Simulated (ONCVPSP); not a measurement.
## rubidium (Rb): ONCV pseudisation with revPBE, scalar-relativistic reference atom.

Rb, optimised norm-conserving Vanderbilt (ONCV), made with ONCVPSP 4.0.1 (revPBE, scalar-relativistic). Core [Ar] 3d10, reference 4s2 4p6 5s1. Waves: 4s+5s: rc 2.75 bohr, ncon 4, nbas 7, qcut 4.2 1/bohr, 2 projectors; 4p: rc 2.25 bohr, ncon 4, nbas 8, qcut 6.1 1/bohr, 2 projectors, debl 2.4 Ha; d scattering state at 0.34 Ha: rc 2.60 bohr, ncon 4, nbas 8, qcut 3.5 1/bohr, 2 projectors, debl 3.3 Ha. Local part: polynomial inside 1.80 bohr (lpopt 3, dvloc0 0 Ha). Core correction: Teter function, fcfact 2.25, rcfact 1.35.

All-electron outer shells of the reference configuration (revPBE, scalar-relativistic, ld1.x):

```json
{"shell": "4s", "level (eV)": "-31.91", "outermost node (bohr)": "0.62", "outermost maximum (bohr)": "1.27"}
{"shell": "4p", "level (eV)": "-15.98", "outermost node (bohr)": "0.64", "outermost maximum (bohr)": "1.42"}
{"shell": "5s", "level (eV)": "-2.18", "outermost node (bohr)": "1.79", "outermost maximum (bohr)": "4.49"}
```

(1) Estimate the cutoffs (Ha) at which the residual kinetic energy of the hardest occupied pseudo-wave falls to 1 and 0.1 mHa per electron.

(2) Does the potential have ghost states?

(3) Which valence shell sets the plane-wave cutoff?

(4) Tests: 4s2 4p6 5s0; 4s2 4p6 5s0.5; 4s2 4p6 5s0 5p1; 4s1 4p6 5s1. Which has the largest error in its energy relative to the reference configuration, and how large is it?

Results:

(1) 6.5 Ha and 11 Ha. The cutoffs count occupied waves only; projector 2 of the d channel, the hardest unoccupied one, needs 40 Ha at the loose tolerance.

(2) No bound ghost flagged; no localised positive-energy state flagged.

(3) 4p: 6 Ha for 1 mHa per electron, against 3 Ha for 4s.

(4) 4s1 4p6 5s1, with -269 meV (all-electron minus pseudo) on +37.73 eV.

Cost: the ONCVPSP run behind this took 6.2 s of wall time on one thread (processor not recorded).
